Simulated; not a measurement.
Isomers of C2H4BFO, relaxed with PBE0-D4/def2-TZVP; electronic energies, one conformer each and not always the lowest. Functionals use def2-TZVPP; CBS adds triple-zeta CCSD(T) − MP2 to the MP2 limit of def2-TZVPP and def2-QZVPP.

Q: Order them by energy at frozen-core CCSD(T)/CBS, lowest first. (Best estimate.)
A. `CC1(F)BO1`
B. `B/C=C(/O)F`
C. `OC1CB1F`
D. `OC1(F)BC1`
E. `CB(F)C=O`

A: E (0.0 kcal/mol), A (31.2 kcal/mol), C (33.2 kcal/mol), B (46.9 kcal/mol), D (76.7 kcal/mol).

Q: How do ωB97M-V, B2PLYP, B3LYP-D4, MP2/CBS(def2) place them (kcal/mol, against `CB(F)C=O`)? (Estimate.)

A: the program gave:
| isomer | ωB97M-V | B2PLYP | B3LYP-D4 | MP2/CBS(def2) |
| --- | --- | --- | --- | --- |
| `CC1(F)BO1` | 29.8 | 32.4 | 32.3 | 30.0 |
| `B/C=C(/O)F` | 44.8 | 46.1 | 44.5 | 46.7 |
| `OC1CB1F` | 31.8 | 34.8 | 34.4 | 31.4 |
| `OC1(F)BC1` | 74.0 | 78.3 | 76.9 | 76.5 |

B3LYP here is the variant with VWN-RPA as its local correlation; programs differ in this.

Wall times of runs on species here: PBE0-D4/def2-TZVP vibrational analysis (5 runs), 1.7 to 5.3 min each. They ran on 2 threads of various AMD EPYC, Arm Neoverse and Intel Xeon processors. Shared hosts; development build.
